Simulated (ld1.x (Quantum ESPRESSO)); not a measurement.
# C: PAW pseudisation with LDA (PZ), non-relativistic reference atom.

- Element: C
- Generator: ld1.x (Quantum ESPRESSO) 7.5
- Type: PAW
- Functional: LDA (PZ)
- Relativity: non-relativistic
- Frozen core: [He]
- Valence charge: 4
- Reference configuration: 2s2 2p1.75 (charge +0.25)
- Partial waves: 2s (bound): rcut 0.95, rcutus 1.05 bohr; 2s channel at 4.05 Ry: rcut 0.95, rcutus 1.05 bohr; 2p (bound): rcut 2.30, rcutus 3.10 bohr; 2p channel at 2.15 Ry: rcut 2.30, rcutus 3.10 bohr
- Local potential: all-electron potential smoothed inside 2.45 bohr (lloc = -1)
- Core correction: Bessel-smoothed model core inside 0.85 bohr
- Augmentation charge: BG, radius 1.10 bohr

Calculated quality:

- Cutoffs needed: 25 Ry and 35 Ry (the cutoffs (Ry, on a coarse ladder) from which the occupation-weighted sum of valence levels, in a spherical-Bessel basis at the reference potential, stays within 10 and 1 mRy of its value at 400 Ry)
- Ghost test: no extra level below or beside the all-electron valence levels (s, p, d, f tested) (spherical-Bessel basis up to 400 Ry, 20 bohr box)
- Configuration tests: test run stopped at test 3 of 9 (negative rho)
- Lowest eigenvalue of the overlap operator: 0.19 (s channel)

Generation and tests took about 2.6 s on one core of a shared server CPU.
